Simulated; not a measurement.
Values are calculated unless marked as measured or tabulated.
Spin polarisation of the 7p4 shell in neutral livermorium. Start: [Rn] 5f14 6d10 7s2 7p(up 2, down 2); electrons of 7p are moved from spin down to spin up, other shells keep equal spins. Level of theory: scalar-relativistic Kohn-Sham, r2SCAN, spin-polarised, spherical densities, finite nucleus; meta-GGA in the generalised Kohn-Sham scheme; Fermi nuclear charge, rms radius of each element as measured or else 0.836 A^(1/3) + 0.57 fm (a radial shooting solver on a logarithmic mesh with Libxc functionals).

| moment (Bohr magnetons) | E - E(0) (eV) | e(7p up) (eV) | e(7p down) (eV) | 7s down minus up (eV) | 6d down minus up (eV) | 6p down minus up (eV) |
|---|---|---|---|---|---|---|
| 0 | 0.000 | -5.359 | -5.359 | 0.000 | 0.000 | 0.000 |
| 0.5 | -0.052 | -5.557 | -5.137 | 0.266 | 0.046 | 0.010 |
| 1 | -0.210 | -5.734 | -4.891 | 0.531 | 0.092 | 0.020 |
| 1.5 | -0.474 | -5.890 | -4.624 | 0.795 | 0.139 | 0.030 |
| 2 | -0.842 | -6.024 | -4.344 | 1.053 | 0.188 | 0.040 |

At moment 2 the spin-polarisation energy is -0.842 eV and the 7p exchange splitting 1.680 eV, that is 0.840 eV per Bohr magneton; E = -I m^2/4 would give I = 0.842 eV.

Cost: 5 timed runs behind this took 0.35 to 0.36 s of wall time each (median 0.35 s), on one thread (processor not recorded).
